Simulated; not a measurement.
Results of a calculation; reference values are marked as such.
Pt V, 74 electrons, occupied as [Kr] 4d10 4f14 5p6 5d6 6s2 (not the ground configuration).

Level of theory: Dirac Kohn-Sham, B86b exchange with PBE correlation, spin-unpolarised, spherical densities, point nucleus; open shells fill j = l - 1/2 first (a radial shooting solver on a logarithmic mesh with Libxc functionals).

Energy parts (hartree):
| part | energy |
|---|---|
| total | -18435.9245 |
| kinetic | 21100.5351 |
| electron-nucleus | -46181.9267 |
| Hartree | 7001.3056 |
| exchange-correlation | -355.8385 |

Orbitals (lengths in bohr, moments of r in powers of bohr; r(max) is where P^2 peaks; r(90%) holds 90 % of the orbital's charge):
orbital  occ.  eigenvalue (hartree)   r(max)  r(90%)      <r>
1s1/2       2             -2880.882  0.01061  0.0313  0.01714
2s1/2       2             -507.8110  0.06141   0.112  0.07167
2p1/2       2             -486.7409  0.04532  0.0984  0.05906
2p3/2       4             -423.1777  0.05259   0.110  0.06749
3s1/2       2             -121.2221   0.1728   0.274   0.1865
3p1/2       2             -111.7811   0.1614   0.266   0.1768
3p3/2       4             -97.80660   0.1762   0.288   0.1923
3d3/2       4             -82.12000   0.1374   0.261   0.1676
3d5/2       6             -79.10858   0.1415   0.267   0.1723
4s1/2       2             -28.04859   0.3903   0.595   0.4148
4p1/2       2             -24.04412   0.3888   0.607   0.4177
4p3/2       4             -20.71525   0.4194   0.655   0.4515
4d3/2       4             -14.16351   0.4129   0.689   0.4611
4d5/2       6             -13.54374   0.4224   0.705   0.4722
4f5/2       6              -5.16496   0.3824   0.815   0.5072
4f7/2       8              -5.03653   0.3869   0.826   0.5140
5p1/2       2              -4.78368   0.9087    1.44   0.9991
5p3/2       4              -4.17910   0.9827    1.56    1.082
5d3/2       4              -2.31964    1.146    1.96    1.327
5d5/2       2              -2.24235    1.175    2.01    1.360
6s1/2       2              -1.75378    1.951    2.98    2.107

The highest occupied level is 6s1/2 at -47.723 eV. Summed over all electrons, <r^2> = 39.03 bohr^2, which gives a Langevin (diamagnetic) susceptibility term of -30.9 x 10^-6 cm^3/mol. The density falls to 0.001 e/bohr^3 at r = 3.52 bohr.

Timing: the calculation behind this took 0.22 s of wall time on one thread (processor not recorded).
